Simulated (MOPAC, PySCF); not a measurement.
[Zn(OCH3)(CH3)], neutral singlet in the gas phase. 

Cartesian coordinates (Å):
```xyz
10

Zn     0.0183     0.1070    -0.1560
O     -1.4908    -0.8432    -0.0057
C     -2.7776    -0.4024    -0.3479
H     -3.1231     0.4909     0.2351
H     -3.5162    -1.2139    -0.1405
H     -2.8963    -0.1416    -1.4320
C      1.7403     0.9674    -0.2363
H      2.5343     0.2736     0.1108
H      1.7640     1.8696     0.4093
H      1.9825     1.2773    -1.2740
```
Charge 0, multiplicity 1.

All levels are single points at this geometry (BP86-D3(BJ)/def2-SVP); Pople sets use spherical d functions. Orbital energies aren't observables, and empty levels follow the basis.

HF/3-21G in PySCF gives HOMO (eV) = -10.41.

**Question.** Estimate the HOMO (eV) from each of these levels: B3LYP-D3(BJ)/def2-TZVP in PySCF; PBE-D3(BJ)/def2-TZVP in PySCF; TPSSh-D3(BJ)/def2-TZVP in PySCF; B3LYP/3-21G in PySCF; B3LYP/6-311+G** (LANL2DZ on Zn) in PySCF; BP86/6-31G* (LANL2DZ on Zn) in PySCF; PBE/6-31G* (LANL2DZ on Zn) in PySCF; HF/STO-3G in PySCF; AM1 in MOPAC; PM3 in MOPAC; PM6 in MOPAC; PM7 in MOPAC.

**Answer.** 
```csv
level,HOMO (eV)
B3LYP-D3(BJ)/def2-TZVP in PySCF,-6.89
PBE-D3(BJ)/def2-TZVP in PySCF,-5.63
TPSSh-D3(BJ)/def2-TZVP in PySCF,-6.30
B3LYP/3-21G in PySCF,-6.35
B3LYP/6-311+G** (LANL2DZ on Zn) in PySCF,-6.77
BP86/6-31G* (LANL2DZ on Zn) in PySCF,-5.24
PBE/6-31G* (LANL2DZ on Zn) in PySCF,-5.11
HF/STO-3G in PySCF,-3.96
AM1 in MOPAC,-10.20
PM3 in MOPAC,-10.51
PM6 in MOPAC,-9.95
PM7 in MOPAC,-9.25
```
